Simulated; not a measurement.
Isolated molecules relaxed with PBE0-D4/def2-TZVP; ΔE leaves out vibrations. CBS: MP2 limit from def2 TZ/QZ plus the TZ coupled-cluster correction, frozen cores. DFT in def2-TZVPP. B3LYP here is the variant with VWN-RPA as its local correlation; programs differ in this. For Ge outer-core shells are correlated without core-valence functions, which leaves a few kJ/mol of doubt a bond. Scalar relativity is left out up to krypton. One conformer a species, not always the lowest.

`[SiH3]N[CH2][GeH3]` + `S[SiH2][GeH3]` → `[GeH3][SiH2][GeH3]` + `[SiH3]NCS`  (redistribution)

Problem. Is it downhill or uphill in electronic energy at CCSD(T)/CBS, and by how much? (Estimate.)

Solution. The calculation gave: Uphill: ΔE = +54.1 kJ/mol.

Problem. What do these levels give: r2SCAN-D4, B2PLYP, PBE, B3LYP, CCSD(T)/def2-TZVPP, MP2/def2-QZVPP? (Estimate.)

Solution. Computed: r2SCAN-D4 49.0, B2PLYP 53.0, PBE 43.2, B3LYP 49.4, CCSD(T)/def2-TZVPP 52.6, MP2/def2-QZVPP 60.0 kJ/mol.

Largest T1 diagnostic among the species: 0.012.

From PBE to PBE0 (25 % exact exchange), in def2-TZVPP and without D4, ΔE moves by +3.3 kJ/mol.

Wall-clock times of runs on species here (9 to 13 atoms): PBE0-D4/def2-TZVPP single point (4 runs), 2.4 to 8.5 s each; CCSD(T)/def2-TZVPP single point (4 runs), 71 s to 5.3 min each. They ran on 2 to 4 threads of various Arm Neoverse and Intel Xeon processors. The hosts were shared, so the times are rough. The program was a development build.
